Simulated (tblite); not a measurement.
Computed with GFN2-xTB (tblite): harmonic, unscaled wavenumbers at the GFN2-xTB geometry, gas phase. Against measured fundamentals such values can be off by several per cent, at times by over 20. Modes of hydrogen on phosphorus and silicon can be 10 to 20 % off. One conformer each. Open shells enter through the occupations alone, without spin polarisation, and single modes of such species can be off by tens of per cent. Thermal functions are those of the rigid rotor and harmonic oscillator, without mixing of conformers.

Task: Order these by their zero-point energy, highest first (kcal/mol).
A. `[SiH3]N[C@H]1CCN([SiH3])C1`
B. `N#CCP(C)CCC`
C. `CCP(P)c1ccoc1`
D. `CCC[CH]C=O` [radical]
E. `CC[C@@H]1CCSCS1`

Result: A (107.6), E (105.4), B (104.1), C (89.3), D (78.8).

```csv
SMILES,atoms,mass (u),symmetry number,modes under 300 cm⁻¹,ZPE (kcal/mol),S translation (cal/(mol K)),S rotation,S vibration,S spin,S,Cp
[SiH3]N[C@H]1CCN([SiH3])C1,22,146.07,1,8,107.6,40.9,29.8,32.8,0.0,103.5,43.5
CC[C@@H]1CCSCS1,20,148.04,1,7,105.4,40.9,29.4,24.4,0.0,94.7,37.0
CCCP(C)CC#N,20,129.07,1,9,104.1,40.5,29.2,33.0,0.0,102.7,40.1
CCP(P)c1ccoc1,19,160.02,1,9,89.3,41.1,30.2,33.9,0.0,105.3,40.9
CCC[CH]C=O,15,85.07,1,5,78.8,39.3,27.0,19.8,1.4,87.5,27.5
```

Entropies and Cp are for 298.15 K and 1 bar.

Run times: 3 of the runs behind this (GFN2-xTB harmonic vibrations; inputs of 15 to 22 atoms) took 0.51 to 1.4 s of wall time each, on one thread of Arm Neoverse N1 or Arm Neoverse V1. The hosts were shared with other jobs.
